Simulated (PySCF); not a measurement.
Lowest singlet excitation (eV) of eight silicon and germanium compounds: TDA-PBE beside TDA-ωB97X, computed with PySCF for isolated molecules in the bases named; differences from unrounded values. The eight are the first of their class met in an unordered collection, after screening for sound electronic states; none was chosen by its value. Each molecule has one DFT geometry for both levels.

```tsv
molecule	basis	TDA-ωB97X	TDA-PBE	difference
N,N-disilylpropan-2-amine (C3H13NSi2), SMILES N(C(C)C)([SiH3])[SiH3]	def2-SVPD	6.41	5.08	-1.33
C4H10OSi, SMILES O[SiH2]C1(CC1)C	def2-SVPD	7.37	5.94	-1.42
CH6GeS, SMILES C[S][GeH3]	def2-SVPD	5.55	4.77	-0.78
C₂H₃ClN₂Si, SMILES C1=N[SiH](Cl)N=C1	def2-SVPD	3.85	3.09	-0.76
CH3ClF2OSi, SMILES OC[Si](F)(F)Cl	def2-SVPD	7.32	5.97	-1.36
CH10N2Si3, SMILES N[Si@@H]1N[SiH2]C[SiH2]1	def2-SVPD	6.50	5.19	-1.31
C₃H₁₀OSi₂, SMILES C[Si@@H]1C[SiH2]CO1	def2-SVPD	7.19	5.78	-1.41
C₄H₇NSi, SMILES C1=C[SiH2]C=NC1	def2-SVPD	4.22	3.77	-0.45
```

TDA-PBE lies below TDA-ωB97X in 8 and above it in 0 of the eight; the mean signed difference is -1.10 and the largest -1.42 eV.
